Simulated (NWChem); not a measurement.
System meant: AlH₃SF₂; SMILES of its parts S.[AlH]([F])[F]

Here is an NWChem input.

```
start job
memory heap 200 mb stack 900 mb global 1100 mb
geometry units angstroms noautoz
  Al     0.054490     0.776510    -0.497887
  H     -0.162525     0.960875    -2.044024
  F      1.577682     1.002850     0.163034
  F     -1.216101     1.047896     0.560477
  S      0.079570    -1.739738    -0.039415
  H      1.185305    -1.567743     0.721615
  H     -0.762932    -1.537569     1.000163
end
basis spherical
  * library def2-svp
end
dft
  xc pbe0
  iterations 4
  mulliken
end
task dft energy
```

End of the output:

```
    Atom       Charge   Shell Charges
 -----------   ------   -------------------------------------------------------
    1 Al  13    12.67   2.00  1.93  0.53  0.27  5.81  0.92  0.61  0.61
    2 H    1     1.16   0.63  0.51  0.01
    3 F    9     9.27   1.98  1.01  0.77  3.22  2.28  0.00
    4 F    9     9.27   1.98  1.01  0.77  3.22  2.28  0.00
    5 S   16    15.72   2.00  1.95  0.96  0.64  5.81  1.89  2.41  0.06
    6 H    1     0.96   0.60  0.29  0.08
    7 H    1     0.96   0.60  0.29  0.08

 center of mass
 --------------
 x =   0.00973149 y =   0.09435634 z =   0.00000000

 moments of inertia (a.u.)
 ------------------
         844.217292170576          -0.000001252331           0.000000000000
          -0.000001252331         340.521064530182           0.000000000000
           0.000000000000           0.000000000000         630.399411855376

     Multipole analysis of the density
     ---------------------------------

     L   x y z        total         alpha         beta         nuclear
     -   - - -        -----         -----         ----         -------
     0   0 0 0     -0.000000    -25.000000    -25.000000     50.000000

     1   1 0 0      0.278762      0.139381      0.139381      0.000000
     1   0 1 0     -1.416380     -0.708190     -0.708190     -0.000000
     1   0 0 1      0.000000      0.000000      0.000000      0.000000

     2   2 0 0    -27.643161    -34.380614    -34.380614     41.118067
     2   1 1 0     -2.428967      3.302449      3.302449     -9.033864
     2   1 0 1     -0.000000     -0.000000     -0.000000      0.000000
     2   0 2 0    -25.632896   -157.206667   -157.206667    288.780439
     2   0 1 1     -0.000000     -0.000000     -0.000000      0.000000
     2   0 0 2    -29.503527    -82.210096    -82.210096    134.916665

 ------------------------------------------------------------------------
 dft energy failed                                                                                  0
 ------------------------------------------------------------------------
 ------------------------------------------------------------------------
  current input line :
    20: task dft energy
 ------------------------------------------------------------------------
 ------------------------------------------------------------------------
 This type of error is most commonly associated with calculations not reaching convergence criteria
 ------------------------------------------------------------------------
 For more information see the NWChem manual at https://nwchemgit.github.io

0:dft energy failed:Received an Error in Communication
```

### Question
Can this run be used? If not, why, and what is the fix?

### Answer
The run did not converge; its last values are not results. Cause: the SCF was allowed too few iterations. This input runs:
```
start job
memory heap 200 mb stack 900 mb global 1100 mb
geometry units angstroms noautoz
  Al     0.054490     0.776510    -0.497887
  H     -0.162525     0.960875    -2.044024
  F      1.577682     1.002850     0.163034
  F     -1.216101     1.047896     0.560477
  S      0.079570    -1.739738    -0.039415
  H      1.185305    -1.567743     0.721615
  H     -0.762932    -1.537569     1.000163
end
basis spherical
  Al library def2-svp
  H library def2-svp
  F library def2-svp
  S library def2-svp
end
dft
  xc pbe0
  iterations 150
  mulliken
end
task dft energy
```
It converges to -841.45876 Ha (PBE0/def2-SVP).
